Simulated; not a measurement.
Results of a calculation; reference values are marked as such.
Ionisation ladder of neon, from Ne to Ne9+. Each ion is in the ground configuration listed by NIST, and IE = E(next ion) - E(this ion), with E = 0 for the bare nucleus. Level of theory: Dirac Kohn-Sham, PBE, spin-unpolarised, spherical densities, finite nucleus; open shells fill j = l - 1/2 first; Fermi nuclear charge, rms radius 3.0055 fm (a radial shooting solver on a logarithmic mesh with Libxc functionals).

species  configuration  E (hartree)  IE, Delta-SCF (eV)  -e(HOMO) (eV)   HOMO  <r> HOMO (bohr)  IE, NIST (eV)       kind  error (eV)
Ne                [Ne]   -129.01345              22.436         13.298  2p3/2            0.983         21.565       exp.      +0.871
Ne+       [He] 2s2 2p5   -128.18895              43.217         32.228  2p3/2            0.884         40.963       exp.      +2.254
Ne2+      [He] 2s2 2p4   -126.60075              67.366         54.763  2p3/2            0.812         63.423       exp.      +3.943
Ne3+      [He] 2s2 2p3   -124.12510              94.549         80.474  2p3/2            0.755         97.190  semi-emp.      -2.641
Ne4+      [He] 2s2 2p2   -120.65049              124.71         109.26  2p1/2            0.707         126.25       exp.        -1.5
Ne5+      [He] 2s2 2p1   -116.06736              157.25         140.59  2p1/2            0.667         157.93       exp.        -0.7
Ne6+          [He] 2s2   -110.28849              207.75         192.46  2s1/2            0.708         207.27       exp.        +0.5
Ne7+          [He] 2s1   -102.65393              237.81         223.00  2s1/2            0.688         239.10  semi-emp.        -1.3
Ne8+              [He]    -93.91468              1208.6         1136.1  1s1/2            0.156         1195.8     theory       +12.7
Ne9+               1s1    -49.50105              1347.0         1280.8  1s1/2            0.151         1362.2     theory       -15.2

Reference values: NIST Atomic Spectra Database (exp. = measured, semi-emp. = semi-empirical, theory = theoretical value adopted there). The ionisation energy per charge of the ion left behind rises most, in proportion, at Ne8+ ([He]), from 29.726 to 134.28 eV. Against the entries that are not theoretical the mean signed error is +1.4 % and the largest +6.2 %. Spin polarisation and multiplet splitting are left out, so open shells lie too high by an amount that depends on their filling.

Beside tabulated values, note that spin-unpolarised runs miss the spin-polarisation part of the exchange energy of open shells.

Timing: 10 timed runs behind this took 0.02 to 3.5 s of wall time each (median 0.04 s), on one thread (processor not recorded).
